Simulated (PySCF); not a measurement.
Isomers of C4H10P2S. Computed with TDDFT CAM-B3LYP/def2-SVPD, vertical, gas phase, core orbitals frozen in the response in PySCF. Geometries: GFN2-xTB; one conformer of each isolated species. Triplets are in the Tamm–Dancoff approximation.

A. `C[C@@H]1[C@@H](C)P1(P)=S`
B. `PP1CCSCC1`
C. `C=CC[P@@](C)(P)=S`
D. `C/C=C\[P@H](=S)CP`

Lowest singlet levels (six at most, fewer where fewer were computed) with oscillator strengths:

1. 284 nm (f 0.005); 255 nm (f 0.096); 230 nm (f 0.035); 225 nm (f 0.048); 218 nm (f 0.022); 208 nm (f 0.007); T1 4.00 eV
2. 253 nm (f 0.033); 245 nm (f 0.008); 219 nm (f 0.001); 211 nm (f 0.029); 196 nm (f 0.022); 194 nm (f 0.026); T1 4.07 eV
3. 250 nm (f 0.052); 248 nm (f 0.034); 218 nm (f 0.034); 216 nm (f 0.036); 211 nm (f 0.061); 206 nm (f 0.066); T1 4.18 eV
4. 226 nm (f 0.000); 218 nm (f 0.178); 205 nm (f 0.034); 204 nm (f 0.016); 202 nm (f 0.033); 199 nm (f 0.001); T1 4.53 eV

Question: Match each spectrum to its molecule.

Answer: 1 = A, 2 = D, 3 = C, 4 = B.
- A: S1 at 4.37 eV, HOMO→LUMO (93%); Löwdin shares by element: HOMO sulfur 63%, phosphorus 16% or more, carbon 15% or more; LUMO phosphorus 62%, sulfur 20%, hydrogen 4% or more; HOMO -7.39 and LUMO 0.21 eV.
- B: S1 at 5.48 eV, HOMO-1→LUMO+1 (43%), HOMO→LUMO+1 (26%); Löwdin shares by element: HOMO phosphorus 53%, sulfur 21%, carbon 7% or more (atoms not listed hold the other 19%); LUMO phosphorus 46%, sulfur 6%, carbon 5% or more (atoms not listed hold the other 42%); HOMO -7.65 and LUMO 0.96 eV.
- C: S1 at 4.96 eV, HOMO→LUMO (64%), HOMO-1→LUMO (20%); Löwdin shares by element: HOMO sulfur 67%, phosphorus 27%; LUMO carbon 33% or more, phosphorus 21% or more, sulfur 12% (atoms not listed hold the other 33%); HOMO -7.51 and LUMO 0.27 eV.
- D: S1 at 4.89 eV, HOMO→LUMO (95%); Löwdin shares by element: HOMO sulfur 72%, phosphorus 14% or more, carbon 6% or more; LUMO carbon 54% or more, phosphorus 12% or more, sulfur 9% (atoms not listed hold the other 25%); HOMO -7.75 and LUMO 0.18 eV.
C and D have S1 within 0.07 eV of each other; their strongest listed levels stand at 6.02 eV (f 0.066) and 4.89 eV (f 0.033).

Time and hardware: 4 timed runs behind this (TDDFT CAM-B3LYP/def2-SVPD; inputs of 17 atoms) took 49 s to 3.1 min of wall time each, on one thread of Arm Neoverse N1 or Arm Neoverse V2 (where recorded). Some hosts were shared with other jobs.
